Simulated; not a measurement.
The numbers below are computed, except where a source is named.
Rn62+, 24 electrons, occupied as [Ar] 3d6.

Code: a radial shooting solver on a logarithmic mesh with Libxc functionals. Model: Dirac Kohn-Sham, exchange-only PBE, spin-unpolarised, spherical densities, finite nucleus; open shells are shared between the two j in proportion to 2j + 1; Fermi nuclear charge, rms radius 5.6915 fm.

Energy parts (hartree):
total: -19863.5200
kinetic: 24083.9916
electron-nucleus: -46370.0392
Hartree: 2683.1682
exchange: -260.6406

Orbitals (lengths in bohr, moments of r in powers of bohr; <r^-3> diverges for s and p1/2):
orbital  occ.  eigenvalue (hartree)  <r^-3>      <r>  small-component weight
1s1/2       2             -3773.772       -  0.01504                1.09e-01
2s1/2       2             -812.8567       -  0.06225                2.56e-02
2p1/2       2             -789.4916       -  0.05078                2.56e-02
2p3/2       4             -687.4471   28010  0.06007                2.23e-02
3s1/2       2             -302.4849       -   0.1566                9.36e-03
3p1/2       2             -292.6798       -   0.1469                9.29e-03
3p3/2       4             -267.3970    7463   0.1619                8.38e-03
3d3/2     2.4             -252.7464    1335   0.1390                8.19e-03
3d5/2     3.6             -247.2395    1068   0.1435                7.95e-03

The highest occupied level is 3d5/2 at -6727.7 eV. The electron density at the nucleus is 3.734e+06 e/bohr^3.

The calculation behind this needed 0.08 s of wall time on one thread (processor not recorded).
